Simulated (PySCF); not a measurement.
Electron correlation in Li (lithium, neutral)

[He] 2p1, 2P determinant (an excited configuration). Calculation: PySCF 2.14, in x2c-TZVPPall (5s3p1d, 19 functions); scalar relativity by spin-free X2C-1e. Frozen: nothing; 3 electrons correlated.

```tsv
level	correlation energy (mhartree)
CCSD	-35.36
(T)	-0.02
CCSD(T)	-35.38
CCSDT	-35.38
FCI	-35.38
```

Diagnostics: T1 = 0.0014, D1 = 0.0030, largest double amplitude 0.026, weight of the Hartree-Fock determinant in FCI 0.9967 (3249 determinants).

Cost of the coupled-cluster step: 0.12 s of wall time on 1 thread of Neoverse-N1 (shared host), for 3 correlated electrons.

Iterations:

```
CC2 = 0
CCSD nocc = (np.int64(2), np.int64(1)), nmo = (19, 19)
frozen orbitals [[], []]
max_cycle = 100
direct = 0
conv_tol = 1e-08
conv_tol_normt = 1e-06
diis_space = 8
diis_start_cycle = 0
Init t2, MP2 energy = -0.0308833544788033
Init E_corr(UCCSD) = -0.0308833544788103
cycle = 1  E_corr(UCCSD) = -0.0347296709079593  dE = -0.00384631643  norm(t1,t2) = 0.00731577
cycle = 2  E_corr(UCCSD) = -0.0352636271012514  dE = -0.000533956193  norm(t1,t2) = 0.00156968
cycle = 3  E_corr(UCCSD) = -0.0353752421292583  dE = -0.000111615028  norm(t1,t2) = 0.000472343
cycle = 4  E_corr(UCCSD) = -0.0353632336768707  dE = 1.20084524e-05  norm(t1,t2) = 6.56754e-05
cycle = 5  E_corr(UCCSD) = -0.0353635454326193  dE = -3.11755749e-07  norm(t1,t2) = 5.31418e-06
cycle = 6  E_corr(UCCSD) = -0.0353635787330985  dE = -3.33004792e-08  norm(t1,t2) = 5.47378e-07
cycle = 7  E_corr(UCCSD) = -0.0353635765449518  dE = 2.18814667e-09  norm(t1,t2) = 5.45885e-08
UCCSD converged
E(UCCSD) = -7.393338464415718  E_corr = -0.03536357654495183
UCCSD(T) correction = -1.72467700980832e-05
```

The basis was made for the ground configuration and has no added diffuse functions, which can raise the energy of the promoted electron.

This basis was not built for core-valence correlation, so the inner-shell part is incomplete.
